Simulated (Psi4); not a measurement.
**Worked example: vertical ionisation energy of C7H12 (SMILES CC1=CCCCC1)**

C7H12: 19 atoms, total charge 0, spin state singlet. As SMILES, `CC1=CCCCC1`. Geometry: relaxed at PBE0-D4/def2-TZVP. This is one conformer, not always the lowest.

Both states at this one shape; open shells run unrestricted unless said. 1 Eh = 27.2114 eV.

| level | program | singlet C7H12 (Eh) | doublet [C7H12]+ (Eh) | HOMO of the first (eV) |
| --- | --- | --- | --- | --- |
| HF/3-21G | Psi4 | -270.549873 | -270.274328 | -8.87 |
| TPSS/def2-TZVP (density fitting) | Psi4 | -274.108011 | -273.799939 | -5.52 |
| B3LYP/6-31G* (spherical functions) | Psi4 | -273.962062 | -273.654413 | -6.10 |
| B2PLYP/def2-TZVP (density fitting, density fitting for correlation), 7 core orbitals frozen | Psi4 | -273.787026 | -273.470429 | -7.44 |

Work out the vertical ionisation energy at each level.


1. HF/3-21G: -270.274328 − (-270.549873) = 0.275545 Eh = 7.50 eV; −ε(HOMO) = 8.87 eV.
2. TPSS/def2-TZVP (density fitting): -273.799939 − (-274.108011) = 0.308072 Eh = 8.38 eV; −ε(HOMO) = 5.52 eV.
3. B3LYP/6-31G* (spherical functions): -273.654413 − (-273.962062) = 0.307649 Eh = 8.37 eV; −ε(HOMO) = 6.10 eV.
4. B2PLYP/def2-TZVP (density fitting, density fitting for correlation): -273.470429 − (-273.787026) = 0.316597 Eh = 8.62 eV; −ε(HOMO) = 7.44 eV.

No measured value is set beside it here; the levels span 7.50 to 8.62 eV. In Hartree–Fock, −ε(HOMO) (Koopmans) exceeds the difference of totals by the orbital relaxation of the ion. In semi-local functionals −ε(HOMO) lies far under the ionisation energy, a result of self-interaction. Hartree–Fock favours the state with fewer electron pairs, since it lacks pair correlation.

Cost: 8 timed runs behind this (inputs of 19 atoms) needed 1.7 s to 9 min of wall time each (median 2.8 min), on one thread of various AMD EPYC and Intel Xeon processors. The hosts were shared with other jobs, which can slow a run.
